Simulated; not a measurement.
A short molecular-dynamics run on `C[SiH2]N[SiH2]F`.

```yaml
crystal:
  periodic: [false, false, false]
  atoms:
    - {symbol: C, position_ang: [-0.468814, -0.072976, 2.087036]}
    - {symbol: Si, position_ang: [0.178081, 0.872145, 0.616750]}
    - {symbol: N, position_ang: [-0.408189, 0.251678, -0.897153]}
    - {symbol: Si, position_ang: [0.435229, -0.671669, -2.054280]}
    - {symbol: F, position_ang: [0.418196, -2.240155, -1.720944]}
    - {symbol: H, position_ang: [-0.073030, 0.344800, 3.016832]}
    - {symbol: H, position_ang: [-0.177588, -1.124346, 2.030475]}
    - {symbol: H, position_ang: [-1.559760, -0.024621, 2.137074]}
    - {symbol: H, position_ang: [-0.215090, 2.302678, 0.747290]}
    - {symbol: H, position_ang: [1.659240, 0.772835, 0.542328]}
    - {symbol: H, position_ang: [-1.401052, 0.351136, -1.060605]}
    - {symbol: H, position_ang: [-0.223628, -0.529457, -3.372902]}
    - {symbol: H, position_ang: [1.856907, -0.266650, -2.057103]}
basis:
  gaussian: {orbitals: def2-SVP}
hamiltonian: {xc: {name: PBE}, dispersion: d3bj}
md: {timestep: 0.5 fs, n_steps: 30, ensemble: nvt_langevin, temperature: 500, initial_velocities: maxwell_boltzmann, friction: 0.01, seed: 982}
```

```sh
$ dft run in.yaml --threads 4 --pin off --events-out ev --progress --plain --max-ram 10444MiB
```

```csv
step,time (fs),potential energy (eV),kinetic (eV),T (K),conserved (eV)
0,0.0,-21109.3086,0.7756,462,–
1,0.5,-21109.3163,0.8399,500,–
2,1.0,-21109.2978,0.8014,477,–
3,1.5,-21109.2561,0.7831,466,–
4,2.0,-21109.1992,0.7216,429,–
5,2.5,-21109.1338,0.6766,403,–
6,3.0,-21109.0657,0.5910,352,–
7,3.5,-21109.0040,0.5504,328,–
8,4.0,-21108.9534,0.5140,306,–
9,4.5,-21108.9168,0.5221,311,–
10,5.0,-21108.8959,0.4611,274,–
11,5.5,-21108.8928,0.4724,281,–
12,6.0,-21108.9015,0.5054,301,–
13,6.5,-21108.9145,0.5196,309,–
14,7.0,-21108.9252,0.5412,322,–
15,7.5,-21108.9257,0.5175,308,–
16,8.0,-21108.9194,0.5124,305,–
17,8.5,-21108.9114,0.5261,313,–
18,9.0,-21108.9052,0.5085,303,–
19,9.5,-21108.9008,0.5063,301,–
20,10.0,-21108.8974,0.5060,301,–
21,10.5,-21108.8929,0.5529,329,–
22,11.0,-21108.8877,0.5602,333,–
23,11.5,-21108.8873,0.5857,349,–
24,12.0,-21108.8904,0.6225,370,–
25,12.5,-21108.8981,0.6568,391,–
26,13.0,-21108.9127,0.7128,424,–
27,13.5,-21108.9315,0.7191,428,–
28,14.0,-21108.9516,0.7605,453,–
29,14.5,-21108.9655,0.7680,457,–
30,15.0,-21108.9693,0.7740,461,–
```

Velocities are drawn at the set temperature; a run this short doesn't reach equilibrium.

Frames (Å, forces in eV/Å):

```xyz
13
time=0.0 fs
C    -0.469   -0.073    2.087    0.072    0.101   -0.137
Si    0.178    0.872    0.617    0.143    0.176    0.314
N    -0.408    0.252   -0.897   -0.018    0.140    0.003
Si    0.435   -0.672   -2.054    0.284    0.713   -0.577
F     0.418   -2.240   -1.721   -0.026   -1.426    0.316
H    -0.073    0.345    3.017    0.190    0.204    0.466
H    -0.178   -1.124    2.030    0.145   -0.527   -0.032
H    -1.560   -0.025    2.137   -0.541    0.023    0.029
H    -0.215    2.303    0.747   -0.083    0.327    0.045
H     1.659    0.773    0.542    0.321   -0.017   -0.013
H    -1.401    0.351   -1.061   -0.646    0.066   -0.108
H    -0.224   -0.529   -3.373   -0.166    0.084   -0.306
H     1.857   -0.267   -2.057    0.326    0.137   -0.001
13
time=1.0 fs
C    -0.470   -0.072    2.084    0.289    0.153    0.611
Si    0.179    0.868    0.620   -0.029    0.202    0.096
N    -0.413    0.239   -0.899   -0.598    0.475    0.310
Si    0.433   -0.665   -2.052    0.700    0.475   -1.353
F     0.424   -2.238   -1.723   -0.017   -1.288    0.298
H    -0.110    0.366    3.052    0.089   -0.264   -0.338
H    -0.160   -1.126    1.988    0.010   -0.205    0.210
H    -1.562   -0.022    2.140   -0.509   -0.078   -0.114
H    -0.220    2.288    0.752   -0.138    0.498    0.018
H     1.656    0.797    0.537    0.413   -0.081   -0.018
H    -1.415    0.355   -1.077   -0.054    0.002    0.013
H    -0.242   -0.535   -3.403    0.100    0.069    0.230
H     1.892   -0.271   -2.076   -0.257    0.043    0.038
13
time=2.0 fs
C    -0.470   -0.070    2.081    0.248    0.044    1.171
Si    0.180    0.865    0.624   -0.084    0.280   -0.135
N    -0.420    0.226   -0.900   -1.053    0.788    0.593
Si    0.431   -0.657   -2.051    1.059    0.173   -1.977
F     0.430   -2.236   -1.725   -0.004   -1.133    0.274
H    -0.145    0.384    3.082    0.087   -0.625   -0.951
H    -0.146   -1.130    1.947   -0.156    0.166    0.455
H    -1.569   -0.016    2.140   -0.298   -0.175   -0.244
H    -0.230    2.275    0.755   -0.171    0.612   -0.008
H     1.658    0.822    0.534    0.378   -0.133   -0.021
H    -1.430    0.358   -1.090    0.425   -0.065    0.120
H    -0.256   -0.543   -3.432    0.301    0.083    0.643
H     1.925   -0.274   -2.092   -0.732   -0.014    0.080
13
time=3.0 fs
C    -0.470   -0.068    2.079   -0.051   -0.140    1.510
Si    0.180    0.861    0.628   -0.101    0.482   -0.383
N    -0.427    0.213   -0.901   -1.345    1.069    0.883
Si    0.429   -0.649   -2.051    1.309   -0.154   -2.467
F     0.436   -2.233   -1.726    0.002   -0.990    0.246
H    -0.175    0.393    3.105    0.142   -0.851   -1.323
H    -0.136   -1.133    1.908   -0.295    0.455    0.677
H    -1.581   -0.011    2.136    0.075   -0.249   -0.346
H    -0.242    2.270    0.757   -0.166    0.592   -0.039
H     1.663    0.846    0.531    0.287   -0.179   -0.019
H    -1.442    0.359   -1.101    0.729   -0.116    0.198
H    -0.266   -0.548   -3.457    0.439    0.102    0.944
H     1.948   -0.279   -2.107   -1.023   -0.021    0.120
13
time=4.0 fs
C    -0.469   -0.065    2.077   -0.440   -0.431    1.550
Si    0.179    0.857    0.633   -0.072    0.789   -0.635
N    -0.434    0.201   -0.902   -1.487    1.275    1.121
Si    0.428   -0.641   -2.051    1.452   -0.486   -2.778
F     0.442   -2.230   -1.726    0.004   -0.850    0.216
H    -0.206    0.393    3.114    0.272   -0.910   -1.372
H    -0.128   -1.133    1.873   -0.402    0.666    0.868
H    -1.593   -0.012    2.129    0.424   -0.291   -0.426
H    -0.252    2.271    0.754   -0.138    0.475   -0.063
H     1.669    0.871    0.526    0.143   -0.231   -0.007
H    -1.449    0.360   -1.111    0.892   -0.146    0.257
H    -0.271   -0.552   -3.474    0.506    0.125    1.112
H     1.961   -0.286   -2.122   -1.155    0.014    0.158
13
time=5.0 fs
C    -0.470   -0.062    2.076   -0.716   -0.724    1.291
Si    0.178    0.852    0.637   -0.045    1.152   -0.895
N    -0.441    0.191   -0.902   -1.283    1.403    1.413
Si    0.427   -0.633   -2.052    1.481   -0.829   -2.957
F     0.449   -2.227   -1.726   -0.003   -0.710    0.180
H    -0.232    0.388    3.108    0.441   -0.834   -1.111
H    -0.120   -1.127    1.841   -0.457    0.729    1.022
H    -1.600   -0.017    2.117    0.572   -0.300   -0.472
H    -0.259    2.277    0.749   -0.097    0.294   -0.080
H     1.675    0.896    0.522    0.005   -0.290    0.010
H    -1.448    0.360   -1.116    0.697   -0.119    0.231
H    -0.270   -0.549   -3.483    0.515    0.141    1.178
H     1.959   -0.294   -2.136   -1.109    0.088    0.188
13
time=6.0 fs
C    -0.472   -0.061    2.076   -0.976   -0.866    0.804
Si    0.177    0.848    0.642   -0.057    1.525   -1.143
N    -0.449    0.182   -0.900   -0.614    1.352    1.650
Si    0.427   -0.626   -2.054    1.381   -1.103   -2.871
F     0.456   -2.225   -1.726   -0.014   -0.595    0.146
H    -0.251    0.376    3.091    0.623   -0.616   -0.545
H    -0.116   -1.112    1.821   -0.420    0.516    1.076
H    -1.604   -0.025    2.107    0.609   -0.288   -0.495
H    -0.267    2.285    0.738   -0.043    0.079   -0.076
H     1.679    0.920    0.517   -0.109   -0.348    0.035
H    -1.438    0.355   -1.116    0.089   -0.007    0.119
H    -0.263   -0.546   -3.479    0.454    0.161    1.098
H     1.947   -0.304   -2.145   -0.923    0.191    0.203
13
time=7.0 fs
C    -0.473   -0.060    2.076   -1.256   -0.810    0.098
Si    0.176    0.843    0.646   -0.069    1.876   -1.380
N    -0.458    0.173   -0.897    0.231    1.200    1.814
Si    0.428   -0.620   -2.058    1.152   -1.312   -2.520
F     0.464   -2.222   -1.726   -0.023   -0.507    0.116
H    -0.263    0.359    3.067    0.811   -0.242    0.328
H    -0.116   -1.088    1.815   -0.253   -0.040    0.989
H    -1.603   -0.037    2.092    0.532   -0.248   -0.478
H    -0.275    2.296    0.725    0.024   -0.156   -0.058
H     1.685    0.938    0.511   -0.242   -0.399    0.060
H    -1.428    0.349   -1.118   -0.629    0.140   -0.014
H    -0.252   -0.542   -3.461    0.315    0.182    0.840
H     1.925   -0.312   -2.154   -0.594    0.315    0.205
13
time=8.0 fs
C    -0.475   -0.061    2.077   -1.395   -0.532   -0.505
Si    0.176    0.840    0.650   -0.104    2.139   -1.571
N    -0.468    0.166   -0.892    0.866    1.032    1.822
Si    0.430   -0.615   -2.061    0.754   -1.483   -1.975
F     0.472   -2.220   -1.726   -0.029   -0.432    0.086
H    -0.266    0.342    3.046    0.948    0.137    1.167
H    -0.118   -1.064    1.825    0.010   -0.786    0.790
H    -1.595   -0.051    2.076    0.271   -0.192   -0.435
H    -0.282    2.307    0.712    0.087   -0.360   -0.025
H     1.690    0.950    0.508   -0.351   -0.436    0.078
H    -1.424    0.343   -1.124   -1.081    0.248   -0.091
H    -0.239   -0.535   -3.436    0.113    0.203    0.458
H     1.896   -0.319   -2.164   -0.090    0.462    0.201
13
time=9.0 fs
C    -0.478   -0.062    2.075   -1.177   -0.178   -0.563
Si    0.176    0.837    0.652   -0.137    2.317   -1.717
N    -0.476    0.158   -0.886    0.906    0.961    1.642
Si    0.432   -0.610   -2.064    0.261   -1.652   -1.281
F     0.480   -2.217   -1.725   -0.028   -0.376    0.060
H    -0.259    0.331    3.038    0.901    0.297    1.429
H    -0.122   -1.051    1.844    0.250   -1.357    0.579
H    -1.583   -0.067    2.054   -0.155   -0.119   -0.350
H    -0.287    2.316    0.699    0.141   -0.534    0.016
H     1.694    0.958    0.504   -0.418   -0.460    0.093
H    -1.431    0.342   -1.129   -0.936    0.242   -0.039
H    -0.222   -0.528   -3.406   -0.164    0.231   -0.058
H     1.863   -0.322   -2.176    0.556    0.627    0.189
13
time=10.0 fs
C    -0.482   -0.063    2.073   -0.537   -0.081   -0.112
Si    0.177    0.834    0.654   -0.110    2.375   -1.831
N    -0.482    0.151   -0.878    0.536    0.967    1.317
Si    0.435   -0.607   -2.068   -0.208   -1.802   -0.476
F     0.488   -2.215   -1.724   -0.026   -0.314    0.030
H    -0.243    0.326    3.043    0.659    0.234    1.081
H    -0.121   -1.053    1.870    0.317   -1.417    0.450
H    -1.570   -0.084    2.028   -0.654   -0.054   -0.236
H    -0.285    2.321    0.691    0.163   -0.625    0.049
H     1.697    0.958    0.497   -0.464   -0.470    0.112
H    -1.448    0.341   -1.129   -0.380    0.140    0.100
H    -0.207   -0.522   -3.377   -0.480    0.262   -0.653
H     1.836   -0.323   -2.187    1.182    0.782    0.171
13
time=11.0 fs
C    -0.486   -0.064    2.070    0.262   -0.172    0.637
Si    0.179    0.831    0.655   -0.150    2.351   -1.889
N    -0.489    0.144   -0.870    0.026    0.987    0.916
Si    0.437   -0.603   -2.072   -0.542   -1.906    0.327
F     0.496   -2.215   -1.723   -0.020   -0.202   -0.023
H    -0.222    0.323    3.058    0.275    0.056    0.364
H    -0.115   -1.065    1.904    0.245   -1.119    0.351
H    -1.562   -0.102    2.000   -1.029   -0.006   -0.110
H    -0.280    2.325    0.685    0.175   -0.686    0.081
H     1.695    0.951    0.486   -0.412   -0.460    0.129
H    -1.471    0.338   -1.125    0.324   -0.001    0.264
H    -0.195   -0.510   -3.354   -0.768    0.277   -1.204
H     1.818   -0.317   -2.197    1.614    0.880    0.158
13
time=12.0 fs
C    -0.490   -0.064    2.067    0.952   -0.673    1.428
Si    0.181    0.829    0.655   -0.243    2.196   -1.901
N    -0.497    0.139   -0.862   -0.284    0.960    0.559
Si    0.439   -0.601   -2.077   -0.626   -1.903    0.929
F     0.504   -2.215   -1.722   -0.001   -0.071   -0.080
H    -0.197    0.318    3.080   -0.170   -0.123   -0.440
H    -0.107   -1.091    1.945    0.005   -0.379    0.251
H    -1.561   -0.119    1.969   -1.077    0.040    0.039
H    -0.273    2.322    0.678    0.160   -0.657    0.119
H     1.686    0.940    0.473   -0.252   -0.436    0.132
H    -1.492    0.339   -1.116    0.830   -0.112    0.357
H    -0.190   -0.498   -3.340   -0.954    0.278   -1.561
H     1.815   -0.300   -2.208    1.660    0.880    0.169
13
time=13.0 fs
C    -0.490   -0.066    2.064    1.172   -1.381    1.894
Si    0.183    0.828    0.653   -0.379    1.951   -1.862
N    -0.505    0.134   -0.853   -0.263    0.836    0.226
Si    0.441   -0.598   -2.080   -0.476   -1.742    1.231
F     0.513   -2.214   -1.721    0.024    0.061   -0.140
H    -0.176    0.313    3.094   -0.514   -0.182   -0.893
H    -0.101   -1.124    1.992   -0.237    0.447    0.097
H    -1.567   -0.140    1.938   -0.744    0.115    0.210
H    -0.268    2.314    0.671    0.134   -0.568    0.161
H     1.674    0.927    0.460   -0.029   -0.398    0.124
H    -1.504    0.338   -1.104    0.991   -0.157    0.363
H    -0.191   -0.484   -3.338   -0.983    0.250   -1.617
H     1.825   -0.272   -2.217    1.305    0.767    0.206
13
time=14.0 fs
C    -0.488   -0.068    2.063    0.960   -1.926    2.112
Si    0.185    0.829    0.651   -0.495    1.585   -1.758
N    -0.514    0.131   -0.843    0.073    0.638   -0.052
Si    0.442   -0.596   -2.083   -0.200   -1.416    1.166
F     0.522   -2.214   -1.720    0.047    0.187   -0.202
H    -0.156    0.307    3.100   -0.765   -0.146   -1.083
H    -0.100   -1.152    2.042   -0.370    0.995   -0.120
H    -1.579   -0.160    1.910   -0.170    0.218    0.407
H    -0.263    2.300    0.667    0.080   -0.370    0.194
H     1.661    0.911    0.446    0.212   -0.351    0.108
H    -1.508    0.341   -1.087    0.816   -0.141    0.275
H    -0.196   -0.465   -3.350   -0.831    0.180   -1.319
H     1.850   -0.235   -2.227    0.642    0.547    0.272
13
time=15.0 fs
C    -0.485   -0.072    2.063    0.452   -2.245    2.094
Si    0.186    0.829    0.649   -0.551    1.156   -1.619
N    -0.524    0.128   -0.832    0.770    0.354   -0.246
Si    0.443   -0.595   -2.085    0.053   -1.016    0.832
F     0.532   -2.213   -1.719    0.063    0.330   -0.268
H    -0.143    0.299    3.096   -0.898   -0.021   -1.013
H    -0.104   -1.168    2.091   -0.388    1.211   -0.357
H    -1.593   -0.177    1.886    0.477    0.330    0.595
H    -0.257    2.281    0.666    0.008   -0.095    0.221
H     1.651    0.893    0.436    0.412   -0.306    0.084
H    -1.503    0.342   -1.068    0.262   -0.041    0.095
H    -0.208   -0.441   -3.374   -0.546    0.069   -0.767
H     1.883   -0.195   -2.239   -0.114    0.273    0.348
```

Run time 20 s (4 threads of an INTEL XEON PLATINUM 8581C on a shared host); peak host memory 0.5 GiB.

Hardware used for the timed runs behind this: 4 threads of Intel Xeon Platinum 8581C. The machines were shared with other jobs. The program was a development build.
